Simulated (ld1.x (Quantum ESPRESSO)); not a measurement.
## Pb: what ld1.x (Quantum ESPRESSO) 7.5 does with a changed input

Command:

```bash
ld1.x < Pb.in > Pb.out
```

Input:

```
&input
   title='Pb', zed=82., rel=1, dft='PBE', iswitch=3, isic=1,
   config='[Xe] 4f14 5d10 6s2 6p1 6d-2',
   nld=3, rlderiv=2.50, eminld=-3.0, emaxld=5.0, deld=0.02
 /
 &inputp
   pseudotype=3, lpaw=.true., tm=.true., lloc=-1, rcloc=1.50,
   nlcc=.true., rcore=1.50,
   which_augfun='PSQ', rmatch_augfun_nc=.true.,
   file_pseudopw='Pb.UPF', file_wfcaegen='ae.wfc', file_wfcncgen='nc.wfc', file_beta='beta', file_chi='chi', file_wfcusgen='us.wfc'
 /
5
6S  1  0   2.00   0.00  1.80  2.10  0.0
6S  1  0   0.00  -0.10  1.80  2.10  0.0
6P  2  1   1.00   0.00  2.15  2.30  0.0
6P  2  1   0.00  -0.20  2.15  2.30  0.0
6D  3  2  -2.00  -0.10  1.40  1.75  0.0
 &test
   configts(1)='6s2 6p1'
 /
```

Output:

```
Program LD1 v.7.5

 %%%%%%%%%%%%%%%%%%%%%%%%%%%%%%%%%%%%%%%%%%%%%%%%%%%%%%%%%%%%%%%%%%%%%%%%%%%%%%
     Error in routine ld1_readin (1):
     SIC available with all-electron only
 %%%%%%%%%%%%%%%%%%%%%%%%%%%%%%%%%%%%%%%%%%%%%%%%%%%%%%%%%%%%%%%%%%%%%%%%%%%%%%

     stopping ...
```

Task: This input was made by a single change from one that runs to its end. What was changed?

Result: The change: self-interaction correction asked for in a generation. The program refuses the input: "ld1_readin: SIC available with all-electron only".
